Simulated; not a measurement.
Pa86+, 5 electrons, occupied as [He] 2s2 2p1. Method: Dirac Kohn-Sham, exchange-only PBE, spin-unpolarised, spherical densities, finite nucleus; open shells fill j = l - 1/2 first; Fermi nuclear charge, rms radius 5.6995 fm; computed with a radial shooting solver on a logarithmic mesh with Libxc functionals.

Unscreened Slater integrals over Kohn-Sham orbitals (hartree). Large and small components are both included. Empty in this configuration: 2p3/2.

F0(2p1/2,2p1/2): 20.486
F0(2p1/2,2s1/2): 17.876
G1(2p1/2,2s1/2): 8.7351
F0(2p1/2,1s1/2): 28.726
G1(2p1/2,1s1/2): 4.6558
F0(2p1/2,2p3/2): 18.304
G2(2p1/2,2p3/2): 7.5686
F0(2s1/2,2s1/2): 16.352
F0(2s1/2,1s1/2): 24.030
G0(2s1/2,1s1/2): 3.2336
F0(2s1/2,2p3/2): 16.416
G1(2s1/2,2p3/2): 9.2401
F0(1s1/2,1s1/2): 69.349
F0(1s1/2,2p3/2): 22.843
G1(1s1/2,2p3/2): 3.8067
F0(2p3/2,2p3/2): 16.800
F2(2p3/2,2p3/2): 8.0137

The run behind this took 0.03 s on one thread (processor not recorded).
